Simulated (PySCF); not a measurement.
Structure problem from calculated spectra and properties.

Elements present: C, F, H and O. Monoisotopic mass: 154.0242 u.

| Property | Result |
| --- | --- |
| NMR, other nuclei | isotropic shieldings of nuclei other than C and H, by class: -119 (1 O), 72 (1 O), 247 (3 F) ppm [GIAO PBE0/pcSseg-1] |
| 1H NMR | chemical shifts (computed TMS as zero) by class: 7.84 (1 H), 5.33 (1 H), 5.06 (1 H), 3.11 (2 H) ppm [GIAO PBE0/pcSseg-1] |
| Dipole | 2.39 D [PBE0/pcSseg-1] |
| 13C NMR | chemical shifts (computed TMS as zero) by class: 165.9 (1 C), 149.1 (1 C), 133.4 (1 C), 104.9 (1 C), 46.7 (1 C) ppm [GIAO PBE0/pcSseg-1] |
| Rotational structure | rotational constants A, B, C: 2.556, 0.778, 0.684 GHz [GFN2-xTB] |

The electronic properties come from PySCF, for the isolated species, density fitting. Levels stand in brackets. The structure is a single GFN2-xTB conformer in the gas phase; no vibrational or solvent corrections. Each NMR value is the plain mean over a class of atoms that symmetry, rotation or inversion makes alike.

**Question.** Which formula fits the mass and the elements?

**Answer.** C5H5F3O2 (calculated 154.0242). No other formula that holds each of these elements comes within 0.0003 u with a fitting electron parity and a possible valence count.

**Question.** Give a SMILES that accounts for the data.

**Answer.** Numbering: `[CH2:1]=[CH:2][O:3][C:4](=[O:5])[CH2:6][C:7]([F:8])([F:9])[F:10]`. Its formula, C5H5F3O2, gives 2 degrees of unsaturation: 0 rings and 2 π bonds in the structure found. 5 carbons fall into 5 classes; from least to most shielded: ester carbonyl carbon [C4] (165.9 ppm), vinylic carbon bearing oxygen [C2] (149.1 ppm), CF3 carbon [C7] (133.4 ppm), terminal =CH2 carbon [C1] (104.9 ppm), sp3 carbon next to a carbonyl [C6] (46.7 ppm). Hydrogen classes from least to most shielded: 1 H on a vinylic carbon bearing oxygen, C2 (7.84 ppm), 1 H on a terminal =CH2 carbon, C1 (5.33 ppm), 1 H on a terminal =CH2 carbon, C1 (5.06 ppm), 2 H on an sp3 carbon next to a carbonyl, C6 (3.11 ppm). The other shieldings belong to: -119 ppm, ester carbonyl oxygen [O5]; 72 ppm, ester single-bonded oxygen [O3]; 247 ppm, fluorine of a CF3 group [F8/F9/F10]. The optimised geometry has point group C1 and is an asymmetric top. Structure: `C=COC(=O)CC(F)(F)F`. Computed isomers that give other values at the same levels: `FC(F)(F)O[C@@H]1C=CCO1` (13C chemical shifts (computed TMS as zero) by class: 143.5 (1 C), 133.3 (1 C), 130.3 (1 C), 112.2 (1 C), 81.0 (1 C) ppm); `COC(=O)/C=C/C(F)(F)F` (13C chemical shifts (computed TMS as zero) by class: 171.6 (1 C), 142.4 (1 C), 136.6 (1 C), 131.8 (1 C), 54.7 (1 C) ppm); `C=C(C(=O)OCF)C(F)F` (13C chemical shifts (computed TMS as zero) by class: 169.4 (1 C), 143.7 (1 C), 141.6 (1 C), 116.6 (1 C), 96.7 (1 C) ppm). The assignments are read from this structure; whether some other isomer fits the data as well wasn't checked.

The values belong to the conformer `[CH2:1]=[CH:2][O:3][C:4](=[O:5])[CH2:6][C:7]([F:8])([F:9])[F:10]`: C1–C2–O3–C4 180°, C2–O3–C4–O5 -2°, O3–C4–C6–C7 -80°, C4–C6–C7–F8 -58°.

Timing: 4 timed runs behind this (PBE0/pcSseg-1 NMR shielding; inputs of 15 atoms) took 17 to 35 s of wall time each, on one thread of AMD EPYC 9R45 or Arm Neoverse V1 (where recorded). Some hosts were shared with other jobs, which can slow a run.
